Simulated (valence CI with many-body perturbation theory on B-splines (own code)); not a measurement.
**Level structure of Db³³⁺**

Computed by relativistic CI+MBPT: four valence electrons over a frozen Dirac-Fock core [Xe] 4f14, radial functions for each j: 7 s, 7 p, 8 d, 6 f, 4 g, 1 h, with the one-electron correlation potential Σ1 (screened to all orders), the two-electron term Σ2, the three-electron term Σ3, Breit, model QED; selected single and double excitations, second order for the rest, scaled by the run's own slope (own B-spline code, finite nucleus).

The last digits are not significant, and no measured levels were compared; by estimate large intervals hold to a few tenths of a per cent, small ones and those within an open d or f shell to about a per cent. Only levels of the ground parity were solved; by the run's estimate the other parity begins above the list, which can be wrong where configurations are misplaced.

Levels 1 to 31 of 31, with energies above the lowest level, (5d3/2^4) J=0. "Leading %" is the weight of the configuration and term that name the level; weights of strongly mixed levels are sums over their largest components and can fall short, so below about 35 % the name and the second component can differ from the true leading terms, or belong to a minority configuration. In the jj column 3d3/2^4 stands for four electrons in 3d with j = 3/2.

```
No.  Configuration  Term  J  E (eV)  Leading %  Second component               Leading jj
  1            5d⁴    ³P  0   0.000         61       24 % 5d⁴ ⁵D           5d3/2^4 (99 %)
  2            5d⁴    ⁵D  1  23.658         55       44 % 5d⁴ ³P     5d3/2^3 5d5/2 (99 %)
  3            5d⁴    ³F  4  27.435         28       25 % 5d⁴ ¹G     5d3/2^3 5d5/2 (99 %)
  4            5d⁴    ⁵D  2  28.114         28       19 % 5d⁴ ³D     5d3/2^3 5d5/2 (97 %)
  5            5d⁴    ³F  3  28.997         31       20 % 5d⁴ ³G     5d3/2^3 5d5/2 (98 %)
  6            5d⁴    ⁵D  2  49.889         57       14 % 5d⁴ ³P   5d3/2^2 5d5/2^2 (98 %)
  7            5d⁴    ⁵D  0  49.946         67       23 % 5d⁴ ¹S   5d3/2^2 5d5/2^2 (99 %)
  8            5d⁴    ³H  4  51.035         40       33 % 5d⁴ ⁵D   5d3/2^2 5d5/2^2 (99 %)
  9            5d⁴    ⁵D  3  51.314         48       28 % 5d⁴ ³G   5d3/2^2 5d5/2^2 (97 %)
 10            5d⁴    ³H  5  52.709         66       34 % 5d⁴ ³G  5d3/2^2 5d5/2^2 (100 %)
 11            5d⁴    ³D  1  53.840         44       39 % 5d⁴ ³P   5d3/2^2 5d5/2^2 (98 %)
 12            5d⁴    ¹I  6  53.844         55       45 % 5d⁴ ³H  5d3/2^2 5d5/2^2 (100 %)
 13            5d⁴    ³F  3  54.729         45       22 % 5d⁴ ³G   5d3/2^2 5d5/2^2 (99 %)
 14            5d⁴    ³G  4  55.216         52       40 % 5d⁴ ¹G   5d3/2^2 5d5/2^2 (99 %)
 15            5d⁴    ³F  2  55.473         34       29 % 5d⁴ ³P   5d3/2^2 5d5/2^2 (98 %)
 16            5d⁴    ³F  2  59.041         53       28 % 5d⁴ ³P   5d3/2^2 5d5/2^2 (98 %)
 17            5d⁴    ³F  4  60.375         64       30 % 5d⁴ ¹G   5d3/2^2 5d5/2^2 (98 %)
 18            5d⁴    ¹D  2  63.889         48       25 % 5d⁴ ³P   5d3/2^2 5d5/2^2 (97 %)
 19            5d⁴    ¹S  0  68.601         52       47 % 5d⁴ ³P   5d3/2^2 5d5/2^2 (94 %)
 20            5d⁴    ⁵D  4  77.377         42       23 % 5d⁴ ³H     5d3/2 5d5/2^3 (98 %)
 21            5d⁴    ³F  3  77.603         40       34 % 5d⁴ ⁵D     5d3/2 5d5/2^3 (98 %)
 22            5d⁴    ³D  1  79.005         45       30 % 5d⁴ ³P     5d3/2 5d5/2^3 (98 %)
 23            5d⁴    ³G  5  79.713         66       34 % 5d⁴ ³H    5d3/2 5d5/2^3 (100 %)
 24            5d⁴    ³H  6  80.073         55       45 % 5d⁴ ¹I    5d3/2 5d5/2^3 (100 %)
 25            5d⁴    ³F  2  81.717         45       36 % 5d⁴ ³P     5d3/2 5d5/2^3 (98 %)
 26            5d⁴    ³D  3  82.360         36       29 % 5d⁴ ¹F     5d3/2 5d5/2^3 (99 %)
 27            5d⁴    ¹S  0  84.296         69       26 % 5d⁴ ³P     5d3/2 5d5/2^3 (92 %)
 28            5d⁴    ³P  1  86.154         87       10 % 5d⁴ ³D     5d3/2 5d5/2^3 (99 %)
 29            5d⁴    ³F  3  86.365         63       33 % 5d⁴ ¹F    5d3/2 5d5/2^3 (100 %)
 30            5d⁴    ¹G  4  86.738         62       24 % 5d⁴ ³F     5d3/2 5d5/2^3 (98 %)
 31            5d⁴    ¹D  2  87.471         55       27 % 5d⁴ ³P     5d3/2 5d5/2^3 (95 %)
```

The ionisation energy to 5d³ ⁴F3/2 of the next ion comes out as 1089.9 eV (NIST: 1089 ± 5 eV (theoretical)). All 31 levels together are meant to be complete up to 90.972 eV.

Run time: the calculation behind this took 65 s on one thread of Arm Neoverse V2. The host was shared, so the time is rough.
